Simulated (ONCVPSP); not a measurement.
## Building the ONCV potential for titanium (revPBE, scalar-relativistic).

The input file (ONCVPSP 4.0.1):

```
# ATOM AND REFERENCE CONFIGURATION
# atsym  z   nc   nv     iexc    psfile
  Ti 22.00    5    2  -102130      upf
#
#   n    l    f
    1    0    2.00
    2    0    2.00
    2    1    6.00
    3    0    2.00
    3    1    6.00
    3    2    2.50
    4    0    1.50
#
# PSEUDOPOTENTIAL AND OPTIMIZATION
# lmax
    3
#
#   l,   rc,      ep,       ncon, nbas, qcut
    0    2.55    0.00    4    7    2.30
    1    2.35    0.03    3    8    2.90
    2    2.55    0.00    5   10    5.20
    3    2.55    0.26    4    9    4.80
#
# LOCAL POTENTIAL
# lloc, lpopt,  rc(5),   dvloc0
    4    5    1.95    6.00
#
# VANDERBILT-KLEINMAN-BYLANDER PROJECTORs
# l, nproj, debl
    0    2    2.40
    1    1    3.00
    2    3    4.00
    3    2    3.50
#
# MODEL CORE CHARGE
# icmod, fcfact, rcfact
    1    0.35    0.00
#
# LOG DERIVATIVE ANALYSIS
# epsh1, epsh2, depsh
   -2.00    5.00    0.02
#
# OUTPUT GRID
# rlmax, drl
    6.00    0.01
#
# TEST CONFIGURATIONS
# ncnf
    4
# nvcnf
#   n    l    f
    2
    3    2    2.00
    4    0    2.00
#
    2
    3    2    2.00
    4    0    1.00
#
    2
    3    2    2.00
    4    0    0.00
#
    3
    3    2    1.00
    4    0    2.00
    4    1    1.00
#
```

Command:

```bash
oncvpsp.x < Ti.dat > Ti.out
```

Resulting log (shortened: citation, most of the input echo, consistency checks and plot data are left out):

```
ONCVPSP  (Optimized Norm-Conservinng Vanderbilt PSeudopotential)
scalar-relativistic version 4.0.1

#   n    l    f        energy (Ha)
    1    0    2.00    -1.7888094E+02
    2    0    2.00    -1.9656576E+01
    2    1    6.00    -1.6245795E+01
    3    0    2.00    -2.2342198E+00
    3    1    6.00    -1.3621572E+00
    3    2    2.50    -1.0425187E-01
    4    0    1.50    -1.4676099E-01

Reference configufation results
  iterations    29
  all-electron total energy (Ha)   -8.53678026D+02

Begin loop to  construct optimized pseudo wave functions
and semi-local pseudopoentials for all angular momenta

   Wellstate for l =  0  n =  6
     eigenvalue =   2.2532
     asymptotic potential =   2.7532
     half-point radius =  4.2542

Calculating optimized projector #   1

 for l=   0

    Fraction of norm inside rc  0.214763
    Optimizing pswf for qcut=   2.30 a_B^-1,  ecut=   2.64 Ha
    Residual kinetic energy error=  6.92D-04 Ha

    Energy error per electron        Cutoff
         Ha          eV             Ha
         0.01000     0.27211        1.34
         0.00100     0.02721        2.48
         0.00010     0.00272        5.98
         0.00001     0.00027       13.24

Calculating optimized projector #   2

 for l=   0

    Fraction of norm inside rc  0.168830
    Optimizing pswf for qcut=   2.30 a_B^-1,  ecut=   2.64 Ha
    Residual kinetic energy error=  2.57D-01 Ha

    Energy error per electron        Cutoff
         Ha          eV             Ha
         0.01000     0.27211        7.38
         0.00100     0.02721       15.53
         0.00010     0.00272       19.64
         0.00001     0.00027       27.49

   Wellstate for l =  1  n =  4
     eigenvalue =   0.0300
     asymptotic potential =   0.5300
     half-point radius =  6.1447

Calculating optimized projector #   1

 for l=   1

    Fraction of norm inside rc  0.118530
    Optimizing pswf for qcut=   2.91 a_B^-1,  ecut=   4.23 Ha
    Residual kinetic energy error=  5.82D-04 Ha

    Energy error per electron        Cutoff
         Ha          eV             Ha
         0.01000     0.27211        0.77
         0.00100     0.02721        2.21
         0.00010     0.00272       37.38
         0.00001     0.00027       70.26

   Wellstate for l =  2  n =  7
     eigenvalue =   3.8957
     asymptotic potential =   4.3957
     half-point radius =  4.6082

   Wellstate for l =  2  n =  9
     eigenvalue =   7.8957
     asymptotic potential =   8.3957
     half-point radius =  4.4610

Calculating optimized projector #   1

 for l=   2

    Fraction of norm inside rc  0.810795
    Optimizing pswf for qcut=   5.20 a_B^-1,  ecut=  13.53 Ha
    Residual kinetic energy error=  5.80D-04 Ha

    Energy error per electron        Cutoff
         Ha          eV             Ha
         0.01000     0.27211       10.72
         0.00100     0.02721       13.27
         0.00010     0.00272       42.42
         0.00001     0.00027       58.69

Calculating optimized projector #   2

 for l=   2

    Fraction of norm inside rc  0.161206
    Optimizing pswf for qcut=   5.20 a_B^-1,  ecut=  13.53 Ha
    Residual kinetic energy error=  4.42D-02 Ha

    Energy error per electron        Cutoff
         Ha          eV             Ha
         0.01000     0.27211       28.27
         0.00100     0.02721       67.93
         0.00010     0.00272       75.36
         0.00001     0.00027       87.26

Calculating optimized projector #   3

 for l=   2

    Fraction of norm inside rc  0.116356
    Optimizing pswf for qcut=   5.20 a_B^-1,  ecut=  13.53 Ha
    Residual kinetic energy error=  6.38D-01 Ha

    Energy error per electron        Cutoff
         Ha          eV             Ha
         0.01000     0.27211       58.41
         0.00100     0.02721       85.99
         0.00010     0.00272       93.45
         0.00001     0.00027      108.60

   Wellstate for l =  3  n =  4
     eigenvalue =   0.2600
     asymptotic potential =   0.7600
     half-point radius =  9.5656

   Wellstate for l =  3  n =  7
     eigenvalue =   3.7600
     asymptotic potential =   4.2600
     half-point radius =  4.7132

Calculating optimized projector #   1

 for l=   3

    Fraction of norm inside rc  0.009675
    Optimizing pswf for qcut=   4.81 a_B^-1,  ecut=  11.56 Ha
    Residual kinetic energy error=  2.02D-07 Ha

    Energy error per electron        Cutoff
         Ha          eV             Ha
         0.01000     0.27211        0.86
         0.00100     0.02721        1.90
         0.00010     0.00272        4.99
         0.00001     0.00027        7.95

Calculating optimized projector #   2

 for l=   3

    Fraction of norm inside rc  0.190761
    Optimizing pswf for qcut=   4.81 a_B^-1,  ecut=  11.56 Ha
    Residual kinetic energy error=  1.15D-02 Ha

    Energy error per electron        Cutoff
         Ha          eV             Ha
         0.01000     0.27211       11.79
         0.00100     0.02721       40.91
         0.00010     0.00272       64.84
         0.00001     0.00027       78.46

Construct Vanderbilt / Kleinmman-Bylander projectors

B matrix Hermiticity error, ll=   0
   1   2   -7.2270E-05

  Orthonormal projector coefficients  1.9103E+00  7.6584E-01

B matrix Hermiticity error, ll=   2
   1   2   -9.7785E-05
   1   3   -2.2358E-04
   2   3   -1.2577E-04

  Orthonormal projector coefficients -8.6317E+00 -7.3651E+00 -3.0227E+00

B matrix Hermiticity error, ll=   3
   1   2    3.8939E-07

  Orthonormal projector coefficients -4.1353E+00 -7.2109E-01

Model core correction analysis
  based on d2Exc/dn_idn_j

d2excae - all-electron derivatives

   -1.954279D-02   -3.489373D-03
   -5.504037D-03   -3.409069D-03

d2excps - pseudofunction derivatives with no core correction

   -5.133377D-02   -5.604973D-03
   -8.156529D-03   -5.535269D-03

rms 2nd derivative error    1.602107E-02

Polynomial model core charge

d2excps - pseudofunction derivatives with core correction

   -3.010808D-02   -3.867553D-03
   -5.882485D-03   -3.353340D-03

rms 2nd derivative error    5.289485E-03

Pseudoatom total energy   -3.274741

Diagnostic tests using Vanderbilt-Kleinman-Bylander pseudopotentials
  1 or more projectors used as specified by nproj input data

   l    rcore       rmatch      e in        delta e   norm test  slope test

   0   2.5528297   2.6303391  -0.1467610  -0.0000001   1.0000110   1.0000073
   0   2.5528297   2.6303391   2.2532390   0.0000168   1.0001471   1.0001471

   1   2.3618271   2.4335372   0.0300000  -0.0004528   0.9998945   0.9998945

   2   2.5528297   2.6303391  -0.1042519  -0.0000001   0.9999647   0.9999667
   2   2.5528297   2.6303391   3.8957481   0.0000564   1.0001156   1.0001156
   2   2.5528297   2.6303391   7.8957481   0.0001129   1.0000267   1.0000267

   3   2.5528297   2.6303391   0.2600000   0.0000045   1.0000012   1.0000012
   3   2.5528297   2.6303391   3.7600000   0.0000542   1.0000046   1.0000046

 Testing for bound ghosts
   n   l    E NL Schr. Eq   E Basis Diag.   E Cutoff

   1   0       -0.146761       -0.139864     28.52

   2   1       -0.045726       -0.005115     39.23

   3   2       -0.104252       -0.103451    104.00

 Testing for highly-localized positive-energy ghosts
       l    <radius>/rc     E Basis Diag.   E Cutoff

Test configuration 0

   n   l     f        eae           eps        diff
   1   0  2.0000 -178.88093615
   2   0  2.0000  -19.65657572
   2   1  6.0000  -16.24579491
   3   0  2.0000   -2.23421975
   3   1  6.0000   -1.36215716
   3   2  2.5000   -0.10425187   -0.10425201   -1.44D-07
   4   0  1.5000   -0.14676099   -0.14676106   -7.21D-08

    Total energies and differences
      AE_ref= -8.53678026D+02  AE_tst= -8.53678026D+02  dif=  0.00D+00
      PS_ref= -3.27474067D+00  PS_tst= -3.27474067D+00  dif= -6.87D-13
      PSP excitation error=  6.87D-13

Test configuration 1

   n   l     f        eae           eps        diff
   1   0  2.0000 -178.94894910
   2   0  2.0000  -19.73661247
   2   1  6.0000  -16.32474285
   3   0  2.0000   -2.30404043
   3   1  6.0000   -1.42863367
   3   2  2.0000   -0.15470311   -0.15378050    9.23D-04
   4   0  2.0000   -0.16271114   -0.16291461   -2.03D-04

    Total energies and differences
      AE_ref= -8.53678026D+02  AE_tst= -8.53691088D+02  dif= -1.31D-02
      PS_ref= -3.27474067D+00  PS_tst= -3.28802288D+00  dif= -1.33D-02
      PSP excitation error=  2.20D-04

Test configuration 2

   n   l     f        eae           eps        diff
   1   0  2.0000 -179.21932387
   2   0  2.0000  -20.00141135
   2   1  6.0000  -16.59002125
   3   0  2.0000   -2.57055659
   3   1  6.0000   -1.69548490
   3   2  2.0000   -0.41484900   -0.41477272    7.63D-05
   4   0  1.0000   -0.37640697   -0.37702367   -6.17D-04

    Total energies and differences
      AE_ref= -8.53678026D+02  AE_tst= -8.53423594D+02  dif=  2.54D-01
      PS_ref= -3.27474067D+00  PS_tst= -3.02016122D+00  dif=  2.55D-01
      PSP excitation error= -1.47D-04

Test configuration 3

   n   l     f        eae           eps        diff
   1   0  2.0000 -179.54386042
   2   0  2.0000  -20.31860585
   2   1  6.0000  -16.90783500
   3   0  2.0000   -2.88708473
   3   1  6.0000   -2.01134897
   3   2  2.0000   -0.71967281   -0.72200763   -2.33D-03

    Total energies and differences
      AE_ref= -8.53678026D+02  AE_tst= -8.52930006D+02  dif=  7.48D-01
      PS_ref= -3.27474067D+00  PS_tst= -2.52525844D+00  dif=  7.49D-01
      PSP excitation error= -1.46D-03

Test configuration 4

   n   l     f        eae           eps        diff
   1   0  2.0000 -179.18824605
   2   0  2.0000  -20.00834169
   2   1  6.0000  -16.59358675
   3   0  2.0000   -2.53716452
   3   1  6.0000   -1.65220041
   3   2  1.0000   -0.34042839   -0.32689637    1.35D-02
   4   0  2.0000   -0.22735749   -0.22788682   -5.29D-04
   4   1  1.0000   -0.09377124   -0.09239950    1.37D-03

    Total energies and differences
      AE_ref= -8.53678026D+02  AE_tst= -8.53520758D+02  dif=  1.57D-01
      PS_ref= -3.27474067D+00  PS_tst= -3.12231462D+00  dif=  1.52D-01
      PSP excitation error=  4.84D-03
```

The run took about 4 s on one core of a shared server CPU.
